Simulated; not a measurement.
Results of a calculation; reference values are marked as such.
Ac6+, 83 electrons, occupied as [Hg] 6p3.

Code: a radial shooting solver on a logarithmic mesh with Libxc functionals. Model: scalar-relativistic Kohn-Sham, PBEsol, spin-polarised, spherical densities, point nucleus; open shells are filled with parallel spins first (spin-orbit coupling, left out, can overturn this in heavy ions).

Energy parts (hartree):
| part | energy |
|---|---|
| total | -25689.8121 |
| kinetic | 29849.4013 |
| electron-nucleus | -64537.5322 |
| Hartree | 9434.7256 |
| exchange-correlation | -436.4068 |

Orbitals (lengths in bohr, moments of r in powers of bohr; <r^-3> diverges for s and p1/2; r(max) is where P^2 peaks):
[
 {"orbital": "1s up", "occ.": "1", "eigenvalue (hartree)": "-3937.870", "<r^4>": "2.327e-07", "<r>": "0.01432", "<r^-3>": "-", "r(max)": "0.008605"},
 {"orbital": "1s down", "occ.": "1", "eigenvalue (hartree)": "-3937.865", "<r^4>": "2.327e-07", "<r>": "0.01432", "<r^-3>": "-", "r(max)": "0.008605"},
 {"orbital": "2s up", "occ.": "1", "eigenvalue (hartree)": "-728.9096", "<r^4>": "0.00003240", "<r>": "0.06017", "<r^-3>": "-", "r(max)": "0.05077"},
 {"orbital": "2s down", "occ.": "1", "eigenvalue (hartree)": "-728.9072", "<r^4>": "0.00003240", "<r>": "0.06017", "<r^-3>": "-", "r(max)": "0.05077"},
 {"orbital": "2p up", "occ.": "3", "eigenvalue (hartree)": "-612.2560", "<r^4>": "0.00002866", "<r>": "0.05563", "<r^-3>": "41320", "r(max)": "0.04303"},
 {"orbital": "2p down", "occ.": "3", "eigenvalue (hartree)": "-612.2522", "<r^4>": "0.00002866", "<r>": "0.05563", "<r^-3>": "41320", "r(max)": "0.04303"},
 {"orbital": "3s up", "occ.": "1", "eigenvalue (hartree)": "-183.5405", "<r^4>": "0.001148", "<r>": "0.1552", "<r^-3>": "-", "r(max)": "0.1435"},
 {"orbital": "3s down", "occ.": "1", "eigenvalue (hartree)": "-183.5374", "<r^4>": "0.001148", "<r>": "0.1552", "<r^-3>": "-", "r(max)": "0.1435"},
 {"orbital": "3p up", "occ.": "3", "eigenvalue (hartree)": "-150.8898", "<r^4>": "0.001340", "<r>": "0.1588", "<r^-3>": "9893", "r(max)": "0.1455"},
 {"orbital": "3p down", "occ.": "3", "eigenvalue (hartree)": "-150.8863", "<r^4>": "0.001340", "<r>": "0.1588", "<r^-3>": "9893", "r(max)": "0.1455"},
 {"orbital": "3d up", "occ.": "5", "eigenvalue (hartree)": "-121.1795", "<r^4>": "0.001032", "<r>": "0.1442", "<r^-3>": "1131", "r(max)": "0.1188"},
 {"orbital": "3d down", "occ.": "5", "eigenvalue (hartree)": "-121.1763", "<r^4>": "0.001032", "<r>": "0.1442", "<r^-3>": "1131", "r(max)": "0.1188"},
 {"orbital": "4s up", "occ.": "1", "eigenvalue (hartree)": "-47.36735", "<r^4>": "0.02370", "<r>": "0.3377", "<r^-3>": "-", "r(max)": "0.3203"},
 {"orbital": "4s down", "occ.": "1", "eigenvalue (hartree)": "-47.36241", "<r^4>": "0.02370", "<r>": "0.3377", "<r^-3>": "-", "r(max)": "0.3203"},
 {"orbital": "4p up", "occ.": "3", "eigenvalue (hartree)": "-36.69178", "<r^4>": "0.03255", "<r>": "0.3626", "<r^-3>": "2553", "r(max)": "0.3409"},
 {"orbital": "4p down", "occ.": "3", "eigenvalue (hartree)": "-36.68651", "<r^4>": "0.03254", "<r>": "0.3626", "<r^-3>": "2553", "r(max)": "0.3409"},
 {"orbital": "4d up", "occ.": "5", "eigenvalue (hartree)": "-25.48164", "<r^4>": "0.04157", "<r>": "0.3774", "<r^-3>": "263.9", "r(max)": "0.3446"},
 {"orbital": "4d down", "occ.": "5", "eigenvalue (hartree)": "-25.47585", "<r^4>": "0.04155", "<r>": "0.3773", "<r^-3>": "263.9", "r(max)": "0.3446"},
 {"orbital": "4f up", "occ.": "7", "eigenvalue (hartree)": "-13.41847", "<r^4>": "0.05171", "<r>": "0.3786", "<r^-3>": "57.72", "r(max)": "0.3018"},
 {"orbital": "4f down", "occ.": "7", "eigenvalue (hartree)": "-13.41233", "<r^4>": "0.05166", "<r>": "0.3785", "<r^-3>": "57.74", "r(max)": "0.3018"},
 {"orbital": "5s up", "occ.": "1", "eigenvalue (hartree)": "-11.99986", "<r^4>": "0.4539", "<r>": "0.7130", "<r^-3>": "-", "r(max)": "0.6731"},
 {"orbital": "5s down", "occ.": "1", "eigenvalue (hartree)": "-11.98688", "<r^4>": "0.4530", "<r>": "0.7129", "<r^-3>": "-", "r(max)": "0.6733"},
 {"orbital": "5p up", "occ.": "3", "eigenvalue (hartree)": "-8.76900", "<r^4>": "0.7510", "<r>": "0.8031", "<r^-3>": "575.7", "r(max)": "0.7477"},
 {"orbital": "5p down", "occ.": "3", "eigenvalue (hartree)": "-8.75538", "<r^4>": "0.7446", "<r>": "0.8022", "<r^-3>": "576.2", "r(max)": "0.7479"},
 {"orbital": "5d up", "occ.": "5", "eigenvalue (hartree)": "-5.26430", "<r^4>": "1.615", "<r>": "0.9544", "<r^-3>": "47.23", "r(max)": "0.8551"},
 {"orbital": "5d down", "occ.": "5", "eigenvalue (hartree)": "-5.24026", "<r^4>": "1.563", "<r>": "0.9488", "<r^-3>": "47.71", "r(max)": "0.8544"},
 {"orbital": "6s up", "occ.": "1", "eigenvalue (hartree)": "-3.71083", "<r^4>": "9.248", "<r>": "1.528", "<r^-3>": "-", "r(max)": "1.436"},
 {"orbital": "6s down", "occ.": "1", "eigenvalue (hartree)": "-3.60762", "<r^4>": "9.070", "<r>": "1.516", "<r^-3>": "-", "r(max)": "1.422"},
 {"orbital": "6p up", "occ.": "3", "eigenvalue (hartree)": "-2.85529", "<r^4>": "17.00", "<r>": "1.777", "<r^-3>": "116.0", "r(max)": "1.668"},
 {"orbital": "6p down", "occ.": "0", "eigenvalue (hartree)": "-2.73686", "<r^4>": "17.29", "<r>": "1.778", "<r^-3>": "117.5", "r(max)": "1.656"}
]

The highest occupied level is 6p up at -77.696 eV. Spin moment in Bohr magnetons: 3. For comparison, the ionisation energy in NIST's Atomic Spectra Database is 79 eV (theoretical). In exact Kohn-Sham theory the highest level is minus the ionisation energy, but local and semilocal functionals leave it too shallow, through self-interaction and a potential that decays too fast; potentials with the right tail come closer. The density falls to 0.001 e/bohr^3 at r = 3.22 bohr. Summed over all electrons, <r^2> = 37.05 bohr^2, which gives a Langevin (diamagnetic) susceptibility term of -29.3 x 10^-6 cm^3/mol.

Time and hardware: the calculation behind this took 0.34 s of wall time on one thread (processor not recorded).
